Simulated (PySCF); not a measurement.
C₄H₁₀N, SMILES [CH2]C(C)(C)N, multiplicity 2.

Coordinates come from a B3LYP-D3(BJ)/def2-SVP optimisation. The isomer is the one that the SMILES or the coordinates give; other isomers of the formula were not compared. Other conformers were not sampled.

Two levels are set side by side: PBE/def2-TZVP (PySCF) and ωB97X/def2-TZVP (PySCF). Same geometry, gas phase. Differences are taken from unrounded values.

```tsv
quantity	ωB97X	PBE	PBE minus ωB97X
α-spin orbital gap (eV)	11.13	4.58	-6.56
β-spin orbital gap (eV)	10.15	3.35	-6.80
dipole moment (D)	1.01	0.78	-0.23
mean polarisability (bohr³)	58.6	63.1	4.5
```

Loosely held outer electrons make PBE densities more polarisable. Differences between two approximate levels are no errors against the true value.

Rough cost on one machine, each run with all the roots and properties that it gave: ωB97X against PBE within a factor of 2.
